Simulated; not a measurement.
```xyz
10

O     0.7141    1.4389   -1.6471
C     0.5528    0.2799   -0.9716
F     1.7208   -0.0683   -0.3200
O    -0.4370    0.3992   -0.0215
Si   -0.7996   -0.6582    1.1836
F    -1.1329   -2.0797    0.5455
H     0.7285    2.1624   -1.0087
H     0.3425   -0.5133   -1.6926
H     0.3257   -0.8471    2.1179
H    -2.0150   -0.1137    1.8144
```

Charge 0, multiplicity 1.

List the PBE0/def2-TZVPP orbital energies in eV. (An estimate is asked.)

The calculation gave: Occupied: -1804.27, -674.15, -674.09, -523.71, -523.71, -283.43, -146.42, -101.14, -101.09, -101.04, -34.44, -33.51, -30.63, -29.01, -19.78, -17.16, -16.07, -15.40, -14.99, -13.29, -13.10, -12.76, -12.10, -11.71, -10.98, -10.94, -10.12, -9.72, -9.50. Lowest empty: 0.34, 0.83, 1.34, 2.03, 2.54, 2.90, 3.65, 3.86.
